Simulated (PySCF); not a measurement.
The aim was a calculation of tin monoxide (OSn), singlet, at a GFN2-xTB geometry (such geometries of metal compounds can be far from the true shape) (all electrons, no relativity) with PySCF and the WB97X functional.

PySCF was given this input:
```python
from pyscf import gto, scf, dft

mol = gto.M(
    atom='''
Sn   -0.000000   -0.000000   -0.248793
O     0.000000    0.000000    1.554957
''',
    basis='6-311g**',
    charge=0,
    spin=0,
    verbose=4,
)

mf = dft.RKS(mol)
mf.xc = 'wb97x'
mf.kernel()
mf.analyze()
```

Output, abridged:

```
Traceback (most recent call last):
  File "site-packages/pyscf/gto/basis/__init__.py", line 718, in load
  File "site-packages/pyscf/gto/basis/parse_nwchem.py", line 102, in load
pyscf.lib.exceptions.BasisNotFoundError: Basis set not found for Sn

During handling of the above exception, another exception occurred:

Traceback (most recent call last):
  File "site-packages/pyscf/gto/basis/__init__.py", line 737, in load
  File "site-packages/basis_set_exchange/api.py", line 246, in get_basis
KeyError: 'Element sn (Z=50) not found in basis 6-311g** version 0'

During handling of the above exception, another exception occurred:

Traceback (most recent call last):
  File "input.py", line 3, in <module>
    mol = gto.M(
          ^^^^^^
  File "site-packages/pyscf/gto/mole.py", line 119, in M
  File "site-packages/pyscf/gto/mole.py", line 2563, in build
  File "site-packages/pyscf/gto/mole.py", line 458, in format_basis
  File "site-packages/pyscf/gto/mole.py", line 493, in converter
  File "site-packages/pyscf/gto/mole.py", line 486, in load
  File "site-packages/pyscf/gto/basis/__init__.py", line 740, in load
pyscf.lib.exceptions.BasisNotFoundError: Basis set not found for Sn in 6-311g**
```

### Question
Diagnose this run.

### Answer
6-311G** has no functions for one of the elements. The program stops before any SCF cycle: `pyscf.lib.exceptions.BasisNotFoundError: Basis set not found for Sn in 6-311g**`. Mend: use a set that covers all elements, such as STO-3G.
```diff
 ''',
-    basis='6-311g**',
+    basis='sto-3g',
     charge=0,
```
The mended run converges to -6039.58819 Eh.
